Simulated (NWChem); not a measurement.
System: Ga₂N₂H₄F₄; SMILES of its parts [Ga]([F])([NH2])[F].[Ga]([NH2])([F])[F]

NWChem input:

```
start job
memory heap 200 mb stack 900 mb global 1100 mb
geometry units angstroms noautosym nocenter noautoz
  Ga     0.000000     1.424256     0.000000
  Ga     0.000000    -1.424256     0.000000
  N      0.000000     0.000000     1.379473
  H     -0.823171     0.000000     1.984216
  H      0.823171     0.000000     1.984216
  F      1.518263     2.299472     0.000000
  F     -1.518263     2.299472     0.000000
  N      0.000000     0.000000    -1.379473
  H     -0.823171     0.000000    -1.984216
  H      0.823171     0.000000    -1.984216
  F      1.518263    -2.299472     0.000000
  F     -1.518263    -2.299472     0.000000
end
basis spherical
  Ga library 6-31g*
  N library 6-31g*
  H library 6-31g*
  F library 6-31g*
end
dft
  xc hfexch
  iterations 150
end
property
  shielding 4 1 3 4 6
end
task dft property
```

All runs use the structure optimised with PBE0/def2-SVP. No frequency run checked for a minimum.

GIAO values for the isolated, static molecule; σ is the absolute isotropic shielding, δ = σ(reference) − σ with the isolated reference molecule computed at the same levels (19F: trichlorofluoromethane, 1H: tetramethylsilane, 15N: ammonia).

Atoms are numbered as in the input.

Q: Give the results of this calculation. (Hartree-Fock/6-31G* (spherical d), GIAO.) Quantities: σ Ga1 (ppm); δ N3 (ppm); δ H4 (ppm); δ F6 (ppm).

A: 
| Property | Value |
|---|---|
| σ Ga1 (ppm) | 1877.4 |
| δ N3 (ppm) | 4.7 |
| δ H4 (ppm) | 1.23 |
| δ F6 (ppm) | -156.7 |
